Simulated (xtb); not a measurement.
C₇H₇O, charge -1, singlet, from a rough starting geometry (a state made from the parent by changing its charge); xtb with GFN2-xTB.

Input for xtb:
```
$ xtb mol.xyz --gfn 2 --chrg -1 --opt vtight --json

# file mol.xyz
15

C     -2.21211749    -0.26389780    -0.05837615
C     -0.71929970    -0.10964838    -0.04191813
C      0.12472497    -1.24805932    -0.00594260
C      1.47827191    -1.03548159     0.08988914
C      2.14020158     0.24055603     0.04615038
O      3.39902183     0.37281711     0.13159823
C      1.18811351     1.33936697     0.01125137
C     -0.11412920     1.16462982    -0.04366356
H     -2.52595026    -0.96834705     0.62538824
H     -2.57560718    -0.56850568    -1.08004460
H     -2.75952695     0.66326124     0.10177101
H     -0.31335497    -2.21428888     0.08230848
H      2.10199514    -1.90817103     0.11971164
H      1.64767064     2.34831296     0.00497934
H     -0.79420417     2.08817692    -0.09861173
```

Task: Write the output that xtb gives for this input, abridged.

Result: 
```
   ID    Z sym.   atoms
    1    6 C      1-5, 7, 8
    2    8 O      6
    3    1 H      9-15

           -------------------------------------------------
          |                Calculation Setup                |
           -------------------------------------------------

           -------------------------------------------------
          |                 G F N 2 - x T B                 |
           -------------------------------------------------

          ...................................................
          :                      SETUP                      :
          :.................................................:
          :  # basis functions                  39          :
          :  # atomic orbitals                  39          :
          :  # shells                           23          :
          :  # electrons                        42          :
          :  max. iterations                   250          :
          :  Hamiltonian                  GFN2-xTB          :
          :  restarted?                      false          :
          :  GBSA solvation                  false          :
          :  PC potential                    false          :
          :  electronic temp.          300.0000000     K    :
          :  accuracy                    1.0000000          :
          :  -> integral cutoff          0.2500000E+02      :
          :  -> integral neglect         0.1000000E-07      :
          :  -> SCF convergence          0.1000000E-05 Eh   :
          :  -> wf. convergence          0.1000000E-03 e    :
          :  Broyden damping             0.4000000          :
          :  net charge                         -1          :
          :  unpaired electrons                  0          :
          ...................................................

 iter      E             dE          RMSdq      gap      omega  full diag
   1    -23.0846232 -0.230846E+02  0.468E+00    3.88       0.0  T
   2    -23.1515665 -0.669433E-01  0.228E+00    3.24       1.0  T
   3    -23.1491338  0.243272E-02  0.131E+00    3.35       1.0  T
   4    -23.1548473 -0.571343E-02  0.560E-01    3.32       1.0  T
   5    -23.1580103 -0.316306E-02  0.906E-02    3.32       1.0  T
   6    -23.1580295 -0.192161E-04  0.538E-02    3.32       1.0  T
   7    -23.1580330 -0.350912E-05  0.156E-02    3.32       1.7  T
   8    -23.1580341 -0.106079E-05  0.621E-03    3.32       4.2  T
   9    -23.1580342 -0.138338E-06  0.245E-03    3.32      10.6  T
  10    -23.1580342 -0.151530E-07  0.107E-03    3.32      24.0  T
  11    -23.1580343 -0.254084E-08  0.242E-04    3.32     106.6  T
  12    -23.1580343 -0.569429E-09  0.824E-05    3.32     313.4  T

   *** convergence criteria satisfied after 12 iterations ***

         :::::::::::::::::::::::::::::::::::::::::::::::::::::
         ::                     SUMMARY                     ::
         :::::::::::::::::::::::::::::::::::::::::::::::::::::
         :: total energy             -22.801826332417 Eh    ::
         :: gradient norm              0.141224373787 Eh/a0 ::
         :: HOMO-LUMO gap              3.323488365582 eV    ::
         ::.................................................::
         :: SCC energy               -23.158017903992 Eh    ::
         :: -> isotropic ES            0.148916793160 Eh    ::
         :: -> anisotropic ES          0.017746482319 Eh    ::
         :: -> anisotropic XC          0.007451805618 Eh    ::
         :: -> dispersion             -0.012498619342 Eh    ::
         :: repulsion energy           0.356191571575 Eh    ::
         :: add. restraining           0.000000000000 Eh    ::
         :: total charge              -1.000000000000 e     ::
         :::::::::::::::::::::::::::::::::::::::::::::::::::::

      -----------------------------------------------------------
     |                   =====================                   |
     |                        A N C O P T                        |
     |                   =====================                   |
     |               Approximate Normal Coordinate               |
     |                Rational Function Optimizer                |
      -----------------------------------------------------------
      -----------------------------------------------------------
     |                   =====================                   |
     |                        A N C O P T                        |
     |                   =====================                   |
     |               Approximate Normal Coordinate               |
     |                Rational Function Optimizer                |
      -----------------------------------------------------------

          ...................................................
          :                      SETUP                      :
          :.................................................:
          :   optimization level         verytight          :
          :   max. optcycles                   300          :
          :   ANC micro-cycles                  20          :
          :   degrees of freedom                39          :
          :.................................................:
          :   RF solver                   davidson          :
          :   write xtbopt.log                true          :
          :   linear?                        false          :
          :   energy convergence         0.1000000E-06 Eh   :
          :   grad. convergence          0.2000000E-03 Eh/α :
          :   maxmium RF displ.          1.0000000          :
          :   Hlow (freq-cutoff)         0.1000000E-01      :
          :   Hmax (freq-cutoff)         5.0000000          :
          :   S6 in model hess.         20.0000000          :
          ...................................................

generating ANC from exact Hessian ...
Using Lindh-Hessian (1995)
 Shifting diagonal of input Hessian by    4.8367549096663574E-003
 Lowest  eigenvalues of input Hessian
[...]
 * total energy  :   -22.8018263 Eh     change       -0.2667022E-10 Eh
 * total energy  :   -22.8129515 Eh     change       -0.1112515E-01 Eh
 * total energy  :   -22.8142414 Eh     change       -0.1289969E-02 Eh
 * total energy  :   -22.8143514 Eh     change       -0.1099093E-03 Eh
 * total energy  :   -22.8143714 Eh     change       -0.2000338E-04 Eh
 * total energy  :   -22.8143739 Eh     change       -0.2498887E-05 Eh
 * total energy  :   -22.8143743 Eh     change       -0.4613223E-06 Eh
 * total energy  :   -22.8143744 Eh     change       -0.4890969E-07 Eh
   *** GEOMETRY OPTIMIZATION CONVERGED AFTER 8 ITERATIONS ***
         :: total energy             -22.814374370358 Eh    ::
[...]
         :::::::::::::::::::::::::::::::::::::::::::::::::::::

           -------------------------------------------------
          |                Property Printout                |
           -------------------------------------------------

    * Orbital Energies and Occupations

         #    Occupation            Energy/Eh            Energy/eV
      -------------------------------------------------------------
         1        2.0000           -0.4656803             -12.6718
       ...           ...                  ...                  ...
         9        2.0000           -0.3432701              -9.3409
        10        2.0000           -0.3414452              -9.2912
        11        2.0000           -0.3178243              -8.6484
        12        2.0000           -0.2991642              -8.1407
        13        2.0000           -0.2942238              -8.0062
        14        2.0000           -0.2886023              -7.8533
        15        2.0000           -0.2824185              -7.6850
        16        2.0000           -0.2461170              -6.6972
        17        2.0000           -0.2454171              -6.6781
        18        2.0000           -0.2450920              -6.6693
        19        2.0000           -0.2131710              -5.8007
        20        2.0000           -0.1529909              -4.1631
        21        2.0000           -0.1459964              -3.9728 (HOMO)
        22                         -0.0282520              -0.7688 (LUMO)
        23                         -0.0040290              -0.1096
        24                          0.1090764               2.9681
        25                          0.2601020               7.0777
        26                          0.2798026               7.6138
        27                          0.3018367               8.2134
        28                          0.3203792               8.7180
        29                          0.3429352               9.3317
        30                          0.3464846               9.4283
        31                          0.3524324               9.5902
        32                          0.3943158              10.7299
       ...                                ...                  ...
        39                          0.8740387              23.7838
      -------------------------------------------------------------
                  HL-Gap            0.1177444 Eh            3.2040 eV
             Fermi-level           -0.0871242 Eh           -2.3708 eV

     #   Z          covCN         q      C6AA      α(0)
     1   6 C        3.754    -0.080    22.086     6.701
     2   6 C        2.963    -0.053    29.320     8.882
     3   6 C        2.917    -0.055    29.375     8.888
     4   6 C        2.916    -0.100    30.523     9.060
     5   6 C        2.829     0.180    24.145     8.052
     6   8 O        0.857    -0.615    26.496     6.901
     7   6 C        2.916    -0.101    30.547     9.063
     8   6 C        2.917    -0.055    29.365     8.886
     9   1 H        0.924    -0.000     3.060     2.735
    10   1 H        0.924    -0.002     3.098     2.753
    11   1 H        0.924     0.002     3.029     2.722
    12   1 H        0.925    -0.037     3.780     3.040
    13   1 H        0.925    -0.022     3.475     2.915
    14   1 H        0.925    -0.022     3.479     2.917
    15   1 H        0.925    -0.037     3.797     3.047

 Mol. C6AA /au·bohr⁶  :       3007.046295
 Mol. C8AA /au·bohr⁸  :      70735.200026
 Mol. α(0) /au        :         86.562554

Wiberg/Mayer (AO) data.
largest (>0.10) Wiberg bond orders for each atom

 ---------------------------------------------------------------------------
     #   Z sym  total        # sym  WBO       # sym  WBO       # sym  WBO
 ---------------------------------------------------------------------------
     1   6 C    3.993 --     2 C    1.009    11 H    0.987     9 H    0.984
                            10 H    0.979
     2   6 C    3.962 --     8 C    1.372     3 C    1.366     1 C    1.009
     3   6 C    3.985 --     4 C    1.518     2 C    1.366    12 H    0.968
     4   6 C    3.976 --     3 C    1.518     5 C    1.204    13 H    0.972
                             6 O    0.104
     5   6 C    3.972 --     6 O    1.465     7 C    1.207     4 C    1.204
     6   8 O    1.782 --     5 C    1.465     7 C    0.106     4 C    0.104
     7   6 C    3.976 --     8 C    1.511     5 C    1.207    14 H    0.972
                             6 O    0.106
     8   6 C    3.985 --     7 C    1.511     2 C    1.372    15 H    0.967
     9   1 H    0.999 --     1 C    0.984
    10   1 H    0.998 --     1 C    0.979
    11   1 H    1.000 --     1 C    0.987
    12   1 H    0.999 --     3 C    0.968
    13   1 H    0.999 --     4 C    0.972
    14   1 H    0.999 --     7 C    0.972
    15   1 H    0.999 --     8 C    0.967
 ---------------------------------------------------------------------------

Topologies differ in total number of bonds
Writing topology from bond orders to xtbtopo.mol

molecular dipole:
                 x           y           z       tot (Debye)
 q only:       -3.391      -0.369      -0.098
   full:       -3.815      -0.422      -0.119       9.760
molecular quadrupole (traceless):
                xx          xy          yy          xz          yz          zz
 q only:      -23.829      -3.732       9.093      -1.298       0.024      14.737
  q+dip:      -25.782      -4.351      13.182      -1.218      -0.170      12.600
   full:      -26.528      -4.309      11.930      -1.323      -0.076      14.598

optimized geometry written to: xtbopt.xyz

           -------------------------------------------------
          | TOTAL ENERGY              -22.814374370358 Eh   |
          | GRADIENT NORM               0.000109382452 Eh/α |
          | HOMO-LUMO GAP               3.203989138371 eV   |
           -------------------------------------------------

normal termination of xtb
```
